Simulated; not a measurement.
Reactions of H₇NSeSi₂, SMILES `N[SiH2][Se][SiH3]`.

Gas-phase electronic energies from the program, PBE0-D4/def2-TZVP geometries. CCSD(T)/CBS is the MP2 limit (def2-TZVPP, def2-QZVPP) plus CCSD(T) − MP2 in def2-TZVPP, frozen cores. This one scheme is used for every species. Functionals use def2-TZVPP. B3LYP here is the variant with VWN-RPA as its local correlation; programs differ in this. For Br, Ge, Mg, Se outer-core shells are correlated without core-valence functions, which leaves a few kJ/mol of doubt a bond. Scalar relativity is left out up to krypton. Each species was taken in one conformer, which may not be the lowest.

| reaction | B3LYP-D4 (kJ/mol) |
| --- | --- |
| `N[SiH2][Se][SiH3]` → `N[SiH2][SiH2][SeH]` | 72 |
| `N[SiH2][Se][SiH3]` + `CC[SiH](F)Br` → `N[SiH2][SiH](F)Br` + `CC[Se][SiH3]` | 128 |
| `N[SiH2][Se][SiH3]` + `[F][GeH3]` → `[SiH3][Se][GeH3]` + `N[SiH2]F` | -87 |
| `N[SiH2][Se][SiH3]` + GeH₄ → `[SiH3][Se][GeH3]` + `N[SiH3]` | 18 |
| `N[SiH2][Se][SiH3]` + H₂ → `[SiH3][SeH]` + `N[SiH3]` | 59 |
| `N[SiH2][Se][SiH3]` + `CCCO` → `CCCO[SiH3]` + `N[SiH2][SeH]` | -26 |
| `N[SiH2][Se][SiH3]` + `[OH][MgH]` → `N[SiH2][SeH]` + `[MgH][O][SiH3]` | -57 |
| `N[SiH2][Se][SiH3]` + `[NH2][GeH2][OH]` → `N[SiH2][O][GeH2][NH2]` + `[SiH3][SeH]` | -59 |
| `N[SiH2][Se][SiH3]` + `N=C[SiH3]` → `N=C[SiH2][SiH2]N` + `[SiH3][SeH]` | 66 |
| `N[SiH2][Se][SiH3]` + `[AlH3]` → `[AlH2][Se][SiH3]` + `N[SiH3]` | -54 |

Question: Give the CCSD(T)/CBS values in the same order. (Best estimate.)

Answer: The calculation gave: 77, 135, -91, 19, 63, -20, -54, -54, 72, -57 kJ/mol.

Largest T1 diagnostic: 0.013, for `N=C[SiH2][SiH2]N`.

Wall-clock times of runs on species here (2 to 15 atoms): PBE0-D4/def2-TZVPP single point (23 runs), 0.05 to 6.5 s each on 2 to 4 threads, plus one NVIDIA H100 GPU for one of the runs; PBE0-D4/def2-TZVP vibrational analysis (16 runs), 0.15 s to 3.2 min each on 2 to 4 threads. They ran on various AMD EPYC, Arm Neoverse and Intel Xeon processors (where recorded). Some hosts and some GPUs were shared, and the program was a development build.
